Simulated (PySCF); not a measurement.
Isomers of C4H12F2OSi2, mass 170.039 u with the commonest isotopes. Theory: PBE0/pcSseg-1 in PySCF (dipole) on a GFN2-xTB geometry, gas phase. One conformer each, none proved a minimum here; rigid rotors.

**Question.** Order these by rotational constant C, largest first.
A. `[CH3:1][C@@H:2]([F:3])[C@H:4]([CH2:5][F:6])[SiH2:7][O:8][SiH3:9]` with C1–C2–C4–C5 66°, C2–C4–C5–F6 57°, C2–C4–Si7–O8 -172°
B. `[CH3:1][O:2][C:3]([F:4])([F:5])[SiH2:6][CH2:7][SiH2:8][CH3:9]` with C1–O2–C3–F4 57°, O2–C3–Si6–C7 -49°, C3–Si6–C7–Si8 -57°, Si6–C7–Si8–C9 -170°
C. `[CH3:1][CH2:2][O:3][C@@H:4]([CH3:5])[SiH2:6][SiH:7]([F:8])[F:9]` with C1–C2–O3–C4 164°, C2–O3–C4–C5 74°, O3–C4–Si6–Si7 25°, C4–Si6–Si7–F8 168°

**Answer.** C (568.6 MHz), B (555.3 MHz), A (493.7 MHz).

**Question.** Order these by radius of gyration √(Σ m r²/M), smallest first.
A. `[CH3:1][C@@H:2]([F:3])[C@H:4]([CH2:5][F:6])[SiH2:7][O:8][SiH3:9]` with C1–C2–C4–C5 66°, C2–C4–C5–F6 57°, C2–C4–Si7–O8 -172°
B. `[CH3:1][O:2][C:3]([F:4])([F:5])[SiH2:6][CH2:7][SiH2:8][CH3:9]` with C1–O2–C3–F4 57°, O2–C3–Si6–C7 -49°, C3–Si6–C7–Si8 -57°, Si6–C7–Si8–C9 -170°
C. `[CH3:1][CH2:2][O:3][C@@H:4]([CH3:5])[SiH2:6][SiH:7]([F:8])[F:9]` with C1–C2–O3–C4 164°, C2–O3–C4–C5 74°, O3–C4–Si6–Si7 25°, C4–Si6–Si7–F8 168°

**Answer.** C (2.338 Å), B (2.421 Å), A (2.532 Å).

**Question.** Order these by out-of-plane moment Σ m c² = (Ia + Ib − Ic)/2, largest first.
A. `[CH3:1][C@@H:2]([F:3])[C@H:4]([CH2:5][F:6])[SiH2:7][O:8][SiH3:9]` with C1–C2–C4–C5 66°, C2–C4–C5–F6 57°, C2–C4–Si7–O8 -172°
B. `[CH3:1][O:2][C:3]([F:4])([F:5])[SiH2:6][CH2:7][SiH2:8][CH3:9]` with C1–O2–C3–F4 57°, O2–C3–Si6–C7 -49°, C3–Si6–C7–Si8 -57°, Si6–C7–Si8–C9 -170°
C. `[CH3:1][CH2:2][O:3][C@@H:4]([CH3:5])[SiH2:6][SiH:7]([F:8])[F:9]` with C1–C2–O3–C4 164°, C2–O3–C4–C5 74°, O3–C4–Si6–Si7 25°, C4–Si6–Si7–F8 168°

**Answer.** B (86.72 u·Å²), A (66.07 u·Å²), C (41.01 u·Å²).

```json
{"SMILES": "CCO[C@@H](C)[SiH2][SiH](F)F", "point group": "C1", "Ia (u·Å²)": "361.92", "Ib (u·Å²)": "608.93", "Ic (u·Å²)": "888.82", "κ": "-0.37", "μa (D)": "3.86", "μb (D)": "0.90", "μc (D)": "0.20"}
{"SMILES": "C[C@@H](F)[C@H](CF)[SiH2]O[SiH3]", "point group": "C1", "Ia (u·Å²)": "311.49", "Ib (u·Å²)": "844.34", "Ic (u·Å²)": "1023.70", "κ": "-0.81", "μa (D)": "1.19", "μb (D)": "0.14", "μc (D)": "1.32"}
{"SMILES": "COC(F)(F)[SiH2]C[SiH2]C", "point group": "C1", "Ia (u·Å²)": "275.22", "Ib (u·Å²)": "808.26", "Ic (u·Å²)": "910.05", "κ": "-0.89", "μa (D)": "1.19", "μb (D)": "0.73", "μc (D)": "1.64"}
```

Run times: 3 timed runs behind this (PBE0/pcSseg-1 NMR shielding; inputs of 21 atoms) took 53 to 65 s of wall time each, on one thread of Arm Neoverse V2. The hosts were shared, so the times are rough.
